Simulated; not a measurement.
Computed with an electronic-structure code on PBE0-D4/def2-TZVP structures; ΔE is electronic, products minus reactants. CCSD(T)/CBS adds triple-zeta CCSD(T) − MP2 to the extrapolated MP2 energy (def2 sets, frozen cores). This one scheme is used for every species. DFT in def2-TZVPP. B3LYP here is the variant with VWN-RPA as its local correlation; programs differ in this. One conformer a species, not always the lowest.

`C=C(C)[SiH2][SiH3]` + `NBF` → `CNBF` + `C=C[SiH2][SiH3]`  (substitution at a C–C bond)

`C=C(C)[SiH2][SiH3]`:

Z-matrix (Å, degrees):
```
C
C 1 1.499
H 1 1.095 2 111.3
H 1 1.093 2 111.5 3 -120.8
H 1 1.095 2 111.0 3 118.4
Si 2 1.872 1 118.4 3 -58.7
C 2 1.332 1 122.0 3 120.3
Si 6 2.344 2 110.7 1 65.0
H 6 1.489 2 109.5 1 -173.8
H 6 1.492 2 110.1 1 -54.3
H 7 1.088 2 121.4 1 -0.1
H 7 1.085 2 122.1 1 179.8
H 8 1.488 6 110.4 2 62.6
H 8 1.490 6 110.4 2 -57.0
H 8 1.489 6 111.0 2 -176.9
```

`NBF`:

Z-matrix (Å, degrees):
```
N
B 1 1.389
H 1 1.006 2 122.9
H 1 1.004 2 122.4 3 -180.0
F 2 1.337 1 119.2 3 0.0
H 2 1.196 1 121.8 3 -180.0
```

`CNBF`:

```xyz
9

C    -0.556    0.879    0.500
N    -0.279   -0.439   -0.016
B     0.896   -0.844   -0.633
F     1.007   -2.108   -1.063
H    -0.754    0.859    1.576
H     0.311    1.518    0.330
H    -1.416    1.337    0.002
H    -1.025   -1.110    0.094
H     1.815   -0.092   -0.791
```

`C=C[SiH2][SiH3]`:

```xyz
12

C    -0.818   -2.023   -0.861
C     0.193   -1.171   -0.713
Si   -0.020    0.677   -0.652
Si    0.539    1.499    1.470
H    -1.842   -1.680   -0.978
H    -0.670   -3.099   -0.872
H     1.196   -1.580   -0.598
H     0.860    1.337   -1.658
H    -1.438    1.008   -0.966
H    -0.368    0.927    2.502
H     1.937    1.121    1.813
H     0.430    2.983    1.513
```

```csv
level,ΔE (kJ/mol),difference from CCSD(T)/CBS
B97M-V,45.5,1.7
PBE0-D4,44.6,0.8
B3LYP-D4,42.2,-1.6
BHLYP-D4,42.1,-1.7
CAM-B3LYP-D4,41.2,-2.6
ωB97X-V,41.3,-2.5
PBE-QIDH,44.4,0.6
PBE,40.2,-3.6
revPBE,37.6,-6.2
BLYP,34.4,-9.4
LC-ωPBE,40.8,-3.0
RPA@PBE/def2-TZVPP,38.4,-5.4
MP2/def2-SVP,43.0,-0.8
HF/def2-TZVPP,33.1,-10.7
MP2/def2-QZVPP,48.8,5.0
SCS-MP2/def2-QZVPP,43.4,-0.4
CCSD(T)/CBS,43.8,0
```

Largest T1 diagnostic among the species: 0.013.

At CCSD(T), def2-SVP lies −6.4 kJ/mol from the extrapolated value and def2-TZVPP −1.1 kJ/mol. In def2-TZVPP, CCSD(T) changes the Hartree–Fock value by +9.6 kJ/mol (the triples alone add +1.6 kJ/mol) and MP2 changes it by +15.1 kJ/mol. Leaving LDA and LC-ωPBE aside and taking each functional with its dispersion term where it has one, the values, not all of them listed here, spread over 5.3 kJ/mol, from B2PLYP to B97M-V. LDA lies +5.5 kJ/mol from PBE without D4.

CCSD(T)/CBS has its own doubt, a few kJ/mol and more with outer-core shells, so smaller differences from it don't rank the levels.

Wall times of runs on species here (6 to 15 atoms): BHLYP-D4/def2-TZVPP single point (4 runs), 0.45 to 5 s each on 2 to 4 threads; CAM-B3LYP-D4/def2-TZVPP single point (4 runs), 0.55 to 6 s each on 2 to 4 threads; B3LYP-D4/def2-TZVPP single point (4 runs), 0.6 to 8.5 s each on 2 to 4 threads; B97M-V/def2-TZVPP single point (4 runs), 1.1 to 14 s each on 2 to 4 threads; MP2/def2-QZVPP single point (2 runs), 17 to 43 s each on 4 threads; PBE0-D4/def2-TZVP vibrational analysis (4 runs), 11 s to 4.9 min each on 2 to 4 threads. They ran on AMD EPYC 7R13 or Arm Neoverse V2 (where recorded). Some hosts were shared with other jobs. The program was a development build.
